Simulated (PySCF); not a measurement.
**Two-component Hartree-Fock for Bk⁷⁰⁺ (berkelium, charge +70)**

Start: [Ar] 3d9; 3d3/2 filled at m_j = -1/2, +1/2, +3/2; 3d5/2 filled at m_j = -5/2, -3/2, -1/2, +1/2, +3/2, +5/2. Calculated with PySCF 2.14 in an uncontracted even-tempered set (15 s from 25 bohr⁻², ratio 2.8; 13 p from 33 bohr⁻², ratio 2.8; 8 d from 33 bohr⁻², ratio 2.8; 3 f from 120 bohr⁻², ratio 3): generalised Hartree-Fock with the X2C-1e Hamiltonian and a Gaussian nucleus; one run each with spin-orbit coupling (SO) screened by Boettger's factors, then bare. This is a chosen level, not necessarily the ground level.

```tsv
spinor shell	electrons	ε, screened SO (eV)	ε, bare SO (eV)	weight of nominal j (bare SO)	rms radius, bare SO (bohr)
1s1/2	2	-137275.6	-137270.7	1.000	0.0140
2s1/2	2	-30242.6	-30241.4	1.000	0.0569
2p1/2	2	-29385.8	-29496.1	1.000	0.0472
3s1/2	2	-11098.9	-11098.6	1.000	0.143
3p1/2	2	-10718.8	-10745.6	1.000	0.135
3p3/2	4	-9470.0	-9463.8	1.000	0.154
3d3/2	3	-8939.8	-8958.5	1.000	0.131
3d5/2	6	-8690.1	-8679.3	1.000	0.136
```

Problem. Where does 2p3/2 lie, and what is the 2p spin-orbit splitting (bare SO)?

Solution. At -24341.5 eV, 5154.7 eV above 2p1/2.

```
   quantity   screened SO       bare SO
E (hartree)  -27372.74405  -27378.23252
        M_J           3/2           3/2
       ⟨J²⟩         3.750         3.750
       ⟨L²⟩         6.217         6.230
       ⟨S²⟩         0.967         0.979
```

Each row is a mean over spinors that exchange with the open shell spreads, by up to 36.926 eV (3p1/2).

Breit and QED terms are absent; they matter most for the inner s and p1/2 levels.

Densities and radii are taken from the X2C orbitals without a picture-change correction, which distorts them close to the nucleus.
